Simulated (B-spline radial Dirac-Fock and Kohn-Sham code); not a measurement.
Lr³⁰⁺: eigenvalues, ΔSCF and the reference

System: the Lr³⁰⁺ ion in the configuration [Xe] 4f14 5d5.

The density-functional columns are spherical, spin-unpolarised Dirac-Kohn-Sham results without Breit or QED terms: −ε is minus the orbital energy of the initial state and ΔSCF the difference of two total energies. The reference in the last column comes from relaxed Dirac-Fock hole states (ΔSCF) with Breit and QED corrections and a finite nucleus. All numbers are from a B-spline atomic structure program, in eV; a selection of levels is shown. For the 1s level of heavy atoms much of the gap between ΔSCF and the reference is the Breit and QED part, -1105.0 eV here; for other levels the error of the functional can be larger.

| level | LDA −ε | LDA ΔSCF | Dirac-Fock |
| --- | --- | --- | --- |
| K (1s) | 154021.1 | 154977.2 | 153858.8 |
| L1 (2s) | 30797.7 | 30997.8 | 30994.3 |
| L2 (2p1/2) | 29909.1 | 30172.2 | 30005.1 |
| L3 (2p3/2) | 23086.1 | 23276.7 | 23260.2 |
| M1 (3s) | 8684.2 | 8754.8 | 8829.2 |
| M2 (3p1/2) | 8263.5 | 8339.7 | 8376.9 |
| M3 (3p3/2) | 6643.0 | 6707.2 | 6762.5 |
| M4 (3d3/2) | 5980.3 | 6055.7 | 6072.9 |
| M5 (3d5/2) | 5676.1 | 5747.9 | 5773.4 |
| N1 (4s) | 2961.7 | 2998.7 | 3053.1 |
| N2 (4p1/2) | 2762.8 | 2800.2 | 2841.0 |
| N3 (4p3/2) | 2310.9 | 2344.6 | 2387.6 |
| N4 (4d3/2) | 1997.4 | 2031.8 | 2057.0 |
| N5 (4d5/2) | 1917.9 | 1951.4 | 1977.3 |
| N6 (4f5/2) | 1506.5 | 1542.1 | 1543.6 |
| N7 (4f7/2) | 1483.7 | 1518.7 | 1521.5 |
| O1 (5s) | 1291.8 | 1313.5 | 1324.5 |
| O2 (5p1/2) | 1204.3 | 1225.7 | 1227.0 |
| O3 (5p3/2) | 1065.4 | 1084.8 | 1089.2 |
| O4,5 (5d) | 917.0 | 935.5 | 933.1 |

Values without a named source are computed, but for edge energies of neutral atoms, which are taken from tables.
